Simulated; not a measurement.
Input (B3LYP-D3(BJ)/def2-TZVP):

Input:
```yaml
crystal:
  periodic: [false, false, false]
  atoms:
    - {symbol: P, position_ang: [-0.08089472, -0.82832112, 0.55397471]}
    - {symbol: O, position_ang: [1.34078379, -0.57652600, -0.17891871]}
    - {symbol: O, position_ang: [-0.82531657, 0.53782520, -0.02398478]}
    - {symbol: H, position_ang: [1.32686332, 0.23029986, -0.70022465]}
    - {symbol: H, position_ang: [-1.72398053, 0.63270755, 0.28456622]}
basis:
  gaussian:
    orbitals: def2-TZVP
hamiltonian:
  xc: b3lyp
  dispersion: d3bj
magnetization: {spin_polarized: true, initial_magnetization: 1}
relax: {f_tol: 0.002, max_steps: 150}
```

Output:

```
Functional definition: B3LYP
integrals: 0.03 GiB planned
672 factors; their error is unknown
mean field: 0.39 GiB planned
mean field evaluation 1: about -13410.2353 eV, gradient 5.1e1 eV
mean field evaluation 2: about -13389.3522 eV, gradient 9.0e1 eV
mean field evaluation 4: about -13418.1571 eV, gradient 3.0e0 eV
mean field evaluation 8: about -13418.1876 eV, gradient 2.2e-1 eV
mean field evaluation 16: about -13418.2000 eV, gradient 8.2e-5 eV
mean field -13418.19996963 eV, -493.1097537012 hartree, gradient 2.0e-5 eV, S^2 0.755633; 0 other end points of the search recorded, 0 dependent functions left out
the calculation of the forces begins
reference -13418.20016123 eV, -493.1097607424 hartree; 17, 16 occupied and 94, 95 virtual orbitals, 672 factors
relax step   1: F+E_penalty+E_count = -13418.32309982 eV  Δ(F+E_penalty+E_count) = +0.000e0 eV  max|allowed force component| = 4.606e-1 eV/Å  Δτ_max = 0.0000 Å  (30 SCF iters, accepted)
these checks for a lower state are left out or cut short: starts, cluster_reference, orbital_swaps, neighbouring_geometries, increment
integrals: 0.03 GiB planned
672 factors; their error is unknown
mean field: 0.39 GiB planned
mean field -13418.20764892 eV, -493.1100359099 hartree, gradient 9.2e-6 eV, S^2 0.755629; 0 other end points of the search recorded, 0 dependent functions left out
the calculation of the forces begins
reference -13418.20784095 eV, -493.1100429668 hartree; 17, 16 occupied and 94, 95 virtual orbitals, 672 factors
relax step   2: F+E_penalty+E_count = -13418.33063366 eV  Δ(F+E_penalty+E_count) = -7.534e-3 eV  max|allowed force component| = 2.183e-1 eV/Å  Δτ_max = 0.0159 Å  (34 SCF iters, accepted)
these checks for a lower state are left out or cut short: starts, cluster_reference, orbital_swaps, neighbouring_geometries, increment
integrals: 0.03 GiB planned
672 factors; their error is unknown
mean field: 0.39 GiB planned
mean field evaluation 32: about -13418.2103 eV, gradient 9.8e-6 eV
mean field -13418.21027640 eV, -493.1101324679 hartree, gradient 9.8e-6 eV, S^2 0.755624; 0 other end points of the search recorded, 0 dependent functions left out
the calculation of the forces begins
reference -13418.21046878 eV, -493.1101395381 hartree; 17, 16 occupied and 94, 95 virtual orbitals, 672 factors
relax step   3: F+E_penalty+E_count = -13418.33309134 eV  Δ(F+E_penalty+E_count) = -2.458e-3 eV  max|allowed force component| = 3.603e-2 eV/Å  Δτ_max = 0.0184 Å  (34 SCF iters, accepted)
these checks for a lower state are left out or cut short: starts, cluster_reference, orbital_swaps, neighbouring_geometries, increment
integrals: 0.03 GiB planned
672 factors; their error is unknown
mean field: 0.39 GiB planned
mean field -13418.21040554 eV, -493.1101372141 hartree, gradient 1.1e-5 eV, S^2 0.755624; 0 other end points of the search recorded, 0 dependent functions left out
the calculation of the forces begins
reference -13418.21059799 eV, -493.1101442862 hartree; 17, 16 occupied and 94, 95 virtual orbitals, 672 factors
relax step   4: F+E_penalty+E_count = -13418.33319602 eV  Δ(F+E_penalty+E_count) = -1.047e-4 eV  max|allowed force component| = 3.244e-2 eV/Å  Δτ_max = 0.0040 Å  (27 SCF iters, accepted)
these checks for a lower state are left out or cut short: starts, cluster_reference, orbital_swaps, neighbouring_geometries, increment
integrals: 0.03 GiB planned
672 factors; their error is unknown
mean field: 0.39 GiB planned
mean field -13418.21051478 eV, -493.1101412283 hartree, gradient 9.1e-6 eV, S^2 0.755626; 0 other end points of the search recorded, 0 dependent functions left out
the calculation of the forces begins
reference -13418.21070730 eV, -493.1101483033 hartree; 17, 16 occupied and 94, 95 virtual orbitals, 672 factors
relax step   5: F+E_penalty+E_count = -13418.33327781 eV  Δ(F+E_penalty+E_count) = -8.179e-5 eV  max|allowed force component| = 1.117e-2 eV/Å  Δτ_max = 0.0057 Å  (36 SCF iters, accepted)
these checks for a lower state are left out or cut short: starts, cluster_reference, orbital_swaps, neighbouring_geometries, increment
integrals: 0.03 GiB planned
672 factors; their error is unknown
mean field: 0.39 GiB planned
[...]
relax step  10: F+E_penalty+E_count = -13418.33338991 eV  Δ(F+E_penalty+E_count) = -5.587e-5 eV  max|allowed force component| = 2.309e-2 eV/Å  Δτ_max = 0.0048 Å  (36 SCF iters, accepted)
these checks for a lower state are left out or cut short: starts, cluster_reference, orbital_swaps, neighbouring_geometries, increment
integrals: 0.03 GiB planned
672 factors; their error is unknown
mean field: 0.39 GiB planned
mean field -13418.21074633 eV, -493.1101497376 hartree, gradient 9.4e-6 eV, S^2 0.755626; 0 other end points of the search recorded, 0 dependent functions left out
the calculation of the forces begins
reference -13418.21093887 eV, -493.1101568136 hartree; 17, 16 occupied and 94, 95 virtual orbitals, 672 factors
relax step  11: F+E_penalty+E_count = -13418.33350065 eV  Δ(F+E_penalty+E_count) = -1.107e-4 eV  max|allowed force component| = 3.249e-2 eV/Å  Δτ_max = 0.0068 Å  (35 SCF iters, accepted)
these checks for a lower state are left out or cut short: starts, cluster_reference, orbital_swaps, neighbouring_geometries, increment
integrals: 0.03 GiB planned
672 factors; their error is unknown
mean field: 0.39 GiB planned
mean field -13418.21096779 eV, -493.1101578764 hartree, gradient 1.0e-5 eV, S^2 0.755626; 0 other end points of the search recorded, 0 dependent functions left out
the calculation of the forces begins
reference -13418.21116034 eV, -493.1101649524 hartree; 17, 16 occupied and 94, 95 virtual orbitals, 672 factors
relax step  12: F+E_penalty+E_count = -13418.33371693 eV  Δ(F+E_penalty+E_count) = -2.163e-4 eV  max|allowed force component| = 4.512e-2 eV/Å  Δτ_max = 0.0094 Å  (34 SCF iters, accepted)
these checks for a lower state are left out or cut short: starts, cluster_reference, orbital_swaps, neighbouring_geometries, increment
integrals: 0.03 GiB planned
672 factors; their error is unknown
mean field: 0.39 GiB planned
mean field evaluation 96: about -13418.2113 eV, gradient 1.8e-1 eV
mean field -13418.21138404 eV, -493.1101731730 hartree, gradient 1.2e-5 eV, S^2 0.755626; 0 other end points of the search recorded, 0 dependent functions left out
the calculation of the forces begins
reference -13418.21157659 eV, -493.1101802491 hartree; 17, 16 occupied and 94, 95 virtual orbitals, 672 factors
relax step  13: F+E_penalty+E_count = -13418.33412510 eV  Δ(F+E_penalty+E_count) = -4.082e-4 eV  max|allowed force component| = 6.118e-2 eV/Å  Δτ_max = 0.0129 Å  (36 SCF iters, accepted)
these checks for a lower state are left out or cut short: starts, cluster_reference, orbital_swaps, neighbouring_geometries, increment
integrals: 0.03 GiB planned
672 factors; their error is unknown
mean field: 0.39 GiB planned
mean field -13418.21211654 eV, -493.1102000919 hartree, gradient 1.9e-5 eV, S^2 0.755626; 0 other end points of the search recorded, 0 dependent functions left out
the calculation of the forces begins
reference -13418.21230909 eV, -493.1102071681 hartree; 17, 16 occupied and 94, 95 virtual orbitals, 672 factors
relax step  14: F+E_penalty+E_count = -13418.33484460 eV  Δ(F+E_penalty+E_count) = -7.195e-4 eV  max|allowed force component| = 7.860e-2 eV/Å  Δτ_max = 0.0170 Å  (34 SCF iters, accepted)
these checks for a lower state are left out or cut short: starts, cluster_reference, orbital_swaps, neighbouring_geometries, increment
integrals: 0.03 GiB planned
672 factors; their error is unknown
mean field: 0.39 GiB planned
mean field -13418.21503837 eV, -493.1103074671 hartree, gradient 1.5e-5 eV, S^2 0.755724; 0 other end points of the search recorded, 0 dependent functions left out
the calculation of the forces begins
reference -13418.21523082 eV, -493.1103145397 hartree; 17, 16 occupied and 94, 95 virtual orbitals, 672 factors
relax step  15: F+E_penalty+E_count = -13418.33744315 eV  Δ(F+E_penalty+E_count) = -2.599e-3 eV  max|allowed force component| = 5.983e-1 eV/Å  Δτ_max = 0.1253 Å  (38 SCF iters, accepted)
these checks for a lower state are left out or cut short: starts, cluster_reference, orbital_swaps, neighbouring_geometries, increment
integrals: 0.03 GiB planned
672 factors; their error is unknown
mean field: 0.39 GiB planned
mean field -13418.21884734 eV, -493.1104474443 hartree, gradient 2.5e-5 eV, S^2 0.755621; 0 other end points of the search recorded, 0 dependent functions left out
the calculation of the forces begins
reference -13418.21904026 eV, -493.1104545340 hartree; 17, 16 occupied and 94, 95 virtual orbitals, 672 factors
relax step  16: F+E_penalty+E_count = -13418.34149139 eV  Δ(F+E_penalty+E_count) = -4.048e-3 eV  max|allowed force component| = 3.200e-1 eV/Å  Δτ_max = 0.0398 Å  (34 SCF iters, accepted)
these checks for a lower state are left out or cut short: starts, cluster_reference, orbital_swaps, neighbouring_geometries, increment
integrals: 0.03 GiB planned
672 factors; their error is unknown
mean field: 0.39 GiB planned
mean field evaluation 128: about -13418.2227 eV, gradient 1.1e-5 eV
mean field -13418.22270972 eV, -493.1105893841 hartree, gradient 1.1e-5 eV, S^2 0.755678; 0 other end points of the search recorded, 0 dependent functions left out
the calculation of the forces begins
reference -13418.22290262 eV, -493.1105964733 hartree; 17, 16 occupied and 94, 95 virtual orbitals, 672 factors
relax step  17: F+E_penalty+E_count = -13418.34514061 eV  Δ(F+E_penalty+E_count) = -3.649e-3 eV  max|allowed force component| = 6.431e-2 eV/Å  Δτ_max = 0.0178 Å  (35 SCF iters, accepted)
these checks for a lower state are left out or cut short: starts, cluster_reference, orbital_swaps, neighbouring_geometries, increment
integrals: 0.03 GiB planned
672 factors; their error is unknown
mean field: 0.39 GiB planned
mean field -13418.22284505 eV, -493.1105943575 hartree, gradient 1.0e-5 eV, S^2 0.755676; 0 other end points of the search recorded, 0 dependent functions left out
the calculation of the forces begins
reference -13418.22303791 eV, -493.1106014450 hartree; 17, 16 occupied and 94, 95 virtual orbitals, 672 factors
relax step  18: F+E_penalty+E_count = -13418.34530315 eV  Δ(F+E_penalty+E_count) = -1.625e-4 eV  max|allowed force component| = 2.026e-2 eV/Å  Δτ_max = 0.0051 Å  (35 SCF iters, accepted)
these checks for a lower state are left out or cut short: starts, cluster_reference, orbital_swaps, neighbouring_geometries, increment
integrals: 0.03 GiB planned
672 factors; their error is unknown
mean field: 0.39 GiB planned
mean field -13418.22294166 eV, -493.1105979077 hartree, gradient 1.0e-5 eV, S^2 0.755681; 0 other end points of the search recorded, 0 dependent functions left out
the calculation of the forces begins
reference -13418.22313454 eV, -493.1106049959 hartree; 17, 16 occupied and 94, 95 virtual orbitals, 672 factors
relax step  19: F+E_penalty+E_count = -13418.34538817 eV  Δ(F+E_penalty+E_count) = -8.502e-5 eV  max|allowed force component| = 7.705e-3 eV/Å  Δτ_max = 0.0072 Å  (35 SCF iters, accepted)
these checks for a lower state are left out or cut short: starts, cluster_reference, orbital_swaps, neighbouring_geometries, increment
integrals: 0.03 GiB planned
672 factors; their error is unknown
mean field: 0.39 GiB planned
mean field -13418.22300401 eV, -493.1106001991 hartree, gradient 1.0e-5 eV, S^2 0.755689; 0 other end points of the search recorded, 0 dependent functions left out
the calculation of the forces begins
reference -13418.22319691 eV, -493.1106072881 hartree; 17, 16 occupied and 94, 95 virtual orbitals, 672 factors
relax step  20: F+E_penalty+E_count = -13418.34543736 eV  Δ(F+E_penalty+E_count) = -4.919e-5 eV  max|allowed force component| = 1.234e-2 eV/Å  Δτ_max = 0.0095 Å  (34 SCF iters, accepted)
these checks for a lower state are left out or cut short: starts, cluster_reference, orbital_swaps, neighbouring_geometries, increment
integrals: 0.03 GiB planned
672 factors; their error is unknown
mean field: 0.39 GiB planned
mean field -13418.22301234 eV, -493.1106005052 hartree, gradient 1.0e-5 eV, S^2 0.755690; 0 other end points of the search recorded, 0 dependent functions left out
the calculation of the forces begins
reference -13418.22320524 eV, -493.1106075943 hartree; 17, 16 occupied and 94, 95 virtual orbitals, 672 factors
relax step  21: F+E_penalty+E_count = -13418.34544890 eV  Δ(F+E_penalty+E_count) = -1.154e-5 eV  max|allowed force component| = 3.864e-3 eV/Å  Δτ_max = 0.0022 Å  (35 SCF iters, accepted)
these checks for a lower state are left out or cut short: starts, cluster_reference, orbital_swaps, neighbouring_geometries, increment
integrals: 0.03 GiB planned
672 factors; their error is unknown
mean field: 0.39 GiB planned
mean field evaluation 160: about -13418.2229 eV, gradient 1.8e-1 eV
mean field -13418.22300793 eV, -493.1106003430 hartree, gradient 1.0e-5 eV, S^2 0.755690; 0 other end points of the search recorded, 0 dependent functions left out
the calculation of the forces begins
reference -13418.22320083 eV, -493.1106074323 hartree; 17, 16 occupied and 94, 95 virtual orbitals, 672 factors
relax step  22: F+E_penalty+E_count = -13418.34545379 eV  Δ(F+E_penalty+E_count) = -4.890e-6 eV  max|allowed force component| = 6.449e-4 eV/Å  Δτ_max = 0.0022 Å  (37 SCF iters, accepted)
integrals: 0.03 GiB planned
672 factors; their error is unknown
mean field: 0.39 GiB planned
mean field -13418.22300793 eV, -493.1106003430 hartree, gradient 5.1e-5 eV, S^2 0.755690; 1 other end points of the search recorded, 0 dependent functions left out
the calculation of the forces begins
reference -13418.22320083 eV, -493.1106074323 hartree; 17, 16 occupied and 94, 95 virtual orbitals, 672 factors
Total energy: -13418.34564670 eV, -493.1151072348 hartree
Atom 0 at    -0.110290    -0.844804     0.485812 Å, force    -0.000201    -0.000543     0.000204 eV/Å
Atom 1 at     1.375211    -0.492601    -0.091475 Å, force     0.000396    -0.000197     0.000157 eV/Å
Atom 2 at    -0.816173     0.631563     0.197310 Å, force     0.000319     0.000645    -0.000215 eV/Å
Atom 3 at     1.368012     0.123643    -0.837335 Å, force    -0.000440     0.000314    -0.000109 eV/Å
Atom 4 at    -1.779306     0.578184     0.181101 Å, force    -0.000074    -0.000218    -0.000037 eV/Å
Dipole moment:    -0.350538     0.133248    -0.234299 e Å
```
